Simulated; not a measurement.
A nudged elastic band was laid between two geometries of C₂H₇NOSi (12 atoms, charge 0, multiplicity 1).

Theory: RKS B3LYP-D4/def2-SVP.

| Property | Result |
| --- | --- |
| movable images | 5 |
| climbing image | yes |
| spring | 5.0 eV/Å² |
| optimiser | quadratic models (default) |
| start path | through a guess of the saddle point |
| force threshold | 0.05 eV/Å |
| iteration limit | 60 |
| end points | relaxed |

First end point:

```xyz
12
Properties=species:S:1:pos:R:3
C -2.383 -0.379 0.843
C -1.217 -0.167 0.228
O -0.070 0.130 0.889
Si 1.501 -0.001 0.283
N 1.687 0.586 -1.321
H -3.277 -0.591 0.255
H -2.463 -0.337 1.932
H -1.132 -0.201 -0.868
H 1.902 -1.434 0.248
H 2.292 0.798 1.247
H 1.595 1.564 -1.572
H 1.643 -0.022 -2.131
```

Last end point:

```xyz
12
Properties=species:S:1:pos:R:3
C -2.419 -0.211 0.758
C -1.178 -0.561 0.408
O -0.074 0.116 0.807
Si 1.483 -0.021 0.165
N 1.778 0.831 -1.297
H -3.267 -0.809 0.423
H -2.602 0.664 1.386
H -0.995 -1.446 -0.220
H 1.718 -1.465 -0.119
H 2.341 0.542 1.232
H 1.809 1.846 -1.315
H 1.482 0.458 -2.193
```

(1) What changes between the two ends?

(2) What energy profile does the band end with?

(3) What is the geometry of the highest image?

(4) What are the harmonic wavenumbers there?

Results:

(1) No bond is made or broken.

(2) The forces met the threshold. The highest image is number 3 of 0 to 6, 4.6 kJ/mol above the ends, which have the same energy within 2 meV. A vibrational analysis at the climbing image gives one clearly imaginary mode, 69i cm⁻¹: a first-order saddle point.

```json
{"image": "0", "path coordinate (Å)": "0.00", "energy (kJ/mol)": "0.0"}
{"image": "1", "path coordinate (Å)": "0.55", "energy (kJ/mol)": "0.8"}
{"image": "2", "path coordinate (Å)": "1.11", "energy (kJ/mol)": "2.7"}
{"image": "3", "path coordinate (Å)": "1.66", "energy (kJ/mol)": "4.6"}
{"image": "4", "path coordinate (Å)": "2.93", "energy (kJ/mol)": "0.4"}
{"image": "5", "path coordinate (Å)": "4.20", "energy (kJ/mol)": "0.6"}
{"image": "6", "path coordinate (Å)": "5.47", "energy (kJ/mol)": "0.0"}
```

(3) 
```xyz
12
Properties=species:S:1:pos:R:3
C -2.215 -0.608 0.811
C -1.338 0.173 0.176
O -0.179 0.619 0.729
Si 1.384 0.132 0.322
N 1.828 0.349 -1.327
H -3.149 -0.892 0.322
H -2.022 -0.962 1.826
H -1.527 0.528 -0.848
H 1.506 -1.322 0.611
H 2.234 0.989 1.178
H 1.980 1.269 -1.727
H 1.577 -0.330 -2.039
```

(4) 69i, 64, 164, 268, 303, 368, 488, 557, 690, 756, 811, 861, 876, 898, 929, 945, 983, 1017, 1222, 1332, 1407, 1543, 1713, 2233, 2276, 3114, 3157, 3259, 3573, 3667 cm⁻¹.

Time of the run: 6.5 min on 2 threads of Arm Neoverse V2 (shared host), peak memory 0.23 GiB.
